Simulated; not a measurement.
`C=N[SiH2]Br` → `C=N` + `[SiH]Br` at 298.15 K and 1 bar (silylene formation by 1,1-elimination).

Isolated molecules relaxed with PBE0-D4/def2-TZVP; ΔE leaves out vibrations. CCSD(T)/CBS adds triple-zeta CCSD(T) − MP2 to the extrapolated MP2 energy (def2 sets, frozen cores). This one scheme is used for every species. For Br outer-core shells are correlated without core-valence functions, which leaves a few kJ/mol of doubt a bond. Scalar relativity is left out up to krypton. Each species was taken in one conformer, which may not be the lowest.

```
      species  CCSD(T)/CBS energy (Eh)  H − E (kJ/mol)  S (J/(mol·K))
`C=N[SiH2]Br`              -2957.59030           146.1          327.9
        `C=N`                -94.52360           115.3          227.0
    `[SiH]Br`              -2862.97869            30.2          263.1
```

H − E and S are ideal-gas, rigid-rotor, harmonic terms from PBE0-D4/def2-TZVP, for one conformer and one mirror image of each species. 1 Eh = 2625.50 kJ/mol, R = 8.31446 J/(mol·K).

Task: By hand: ΔE, ΔH, ΔS and ΔG.

Result: ΔE = (-94.52360) + (-2862.97869) − (-2957.59030) = 0.08801 Eh = 231.1 kJ/mol. Δ(H − E) = 115.3 + 30.2 − 146.1 = -0.6, so ΔH = 230.5 kJ/mol. ΔS = 227.0 + 263.1 − 327.9 = 162.2 J/(mol·K). ΔG = 230.5 − 298.15 × (162.2)/1000 = 182.1 kJ/mol.

Task: By hand: the equilibrium constant, and the temperature at which ΔG would vanish if ΔH and ΔS stayed fixed.

Result: log₁₀ K = −ΔG/(RT ln 10) = -31.9. ΔG = 0 at ΔH/ΔS = 1421 K.

The number of gas molecules changes by +1, which sets the sign of ΔS. A doubt of 5 kJ/mol in ΔE shifts log₁₀ K by 0.9 here. Other conformers and mirror images would add mixing entropy, several J/(mol·K) or more a flexible species. These are equilibria of isolated gas molecules and say nothing of rates. Largest T1 diagnostic: 0.012 (customary marks: 0.02 for closed shells, 0.045 for open ones).

Wall-clock times of runs on species here (3 to 8 atoms): PBE0-D4/def2-TZVP relaxation (3 runs), 7 to 18 s each; PBE0-D4/def2-TZVP vibrational analysis (3 runs), 11 to 72 s each. They ran on 2 to 4 threads of Arm Neoverse V2 (where recorded). Some hosts were shared with other jobs. The program was a development build.
